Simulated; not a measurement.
Total energies of Al(PH3)Et3 (C₆H₁₈AlP) from the program at BHLYP-D4/def2-TZVP, gas phase (1 Eh = 27.2114 eV = 2625.5 kJ/mol). The reference geometry is relaxed at r2SCAN-D4/def2-SVP.

```
atom   x (Å)   y (Å)   z (Å)
 Al1   0.129   0.130   0.479
  P2  -0.521  -0.532  -1.940
  H3  -1.186   0.409  -2.771
  H4  -1.397  -1.629  -2.159
  H5   0.492  -0.913  -2.860
  C6   0.245  -1.708   1.231
  C7   1.281  -2.637   0.584
  H8  -0.754  -2.185   1.211
  H9   0.475  -1.607   2.312
 H10   1.330  -3.634   1.057
 H11   1.067  -2.812  -0.487
 H12   2.297  -2.210   0.630
 C13  -1.485   1.219   0.894
 C14  -2.830   0.484   0.830
 H15  -1.511   2.113   0.239
 H16  -1.347   1.635   1.913
 H17  -3.690   1.123   1.100
 H18  -3.040   0.094  -0.184
 H19  -2.853  -0.387   1.507
 C20   1.822   1.082   0.047
 C21   1.694   2.301  -0.876
 H22   2.557   0.367  -0.374
 H23   2.274   1.400   1.008
 H24   2.656   2.813  -1.059
 H25   1.293   2.028  -1.870
 H26   1.003   3.056  -0.462
```

```json
{"state": "charge 0 singlet", "geometry": "reference", "energy (Eh)": "-823.22304"}
{"state": "charge 1 doublet", "geometry": "reference", "energy (Eh)": "-822.91295"}
{"state": "charge -1 doublet", "geometry": "reference", "energy (Eh)": "-823.16424"}
{"state": "free Al atom (doublet)", "geometry": "–", "energy (Eh)": "-242.36914"}
{"state": "free P atom (quartet)", "geometry": "–", "energy (Eh)": "-341.26838"}
{"state": "free H atom (doublet)", "geometry": "–", "energy (Eh)": "-0.49854"}
{"state": "free C atom (triplet)", "geometry": "–", "energy (Eh)": "-37.84774"}
```

**Question.** Work out the vertical ionisation energy to the doublet.

**Answer.** E(charge 1 doublet) − E(charge 0 singlet) = -822.91295 − (-823.22304) = 0.31009 Eh = 8.44 eV. For comparison, −ε of the highest occupied level is 7.71 eV at this level, 0.73 eV less.

**Question.** Work out the vertical electron affinity, to the doublet.

**Answer.** E(charge 0 singlet) − E(charge -1 doublet) = -823.22304 − (-823.16424) = -0.05880 Eh = -1.60 eV; negative, so the extra electron isn't bound. The basis lacks diffuse functions, which makes affinities too small.

**Question.** Give the fundamental gap IE − EA, the Mulliken electronegativity (IE + EA)/2 and the hardness (IE − EA)/2.

**Answer.** From the values in Eh: IE − EA = 0.31009 − (-0.05880) = 0.36889 Eh = 10.04 eV; (IE + EA)/2 = 3.42 eV; (IE − EA)/2 = 5.02 eV. The HOMO–LUMO gap of the same run is 8.49 eV, 1.55 eV smaller than the fundamental gap.

**Question.** What is the binding energy per atom against free atoms?

**Answer.** Atoms: 1 × (-242.36914) + 1 × (-341.26838) + 18 × (-0.49854) + 6 × (-37.84774) = -819.69768 Eh. Binding: -819.69768 − (-823.22304) = 3.52536 Eh = 95.93 eV, or 3.69 eV for each of 26 atoms (no zero-point energy, no counterpoise term).

At BHLYP-D4/def2-TZVP the highest occupied level of the charge -1 doublet lies above zero (up to 2.56 eV). By energy differences it is unbound by 1.60 eV (vertical, to the charge 0 singlet, at BHLYP-D4/def2-TZVP) and held by the finite basis.

Run times: 3 timed runs behind this (BHLYP-D4/def2-TZVP single point; inputs of 26 atoms) took 11 s to 2.2 min of wall time each, on 4 threads of Intel Xeon Platinum 8259CL. Launch command: `dft run in.yaml --threads 4 --pin off --events-out ev --progress --plain --max-ram 6963MiB`. The hosts were shared with other jobs. The program was a development build.
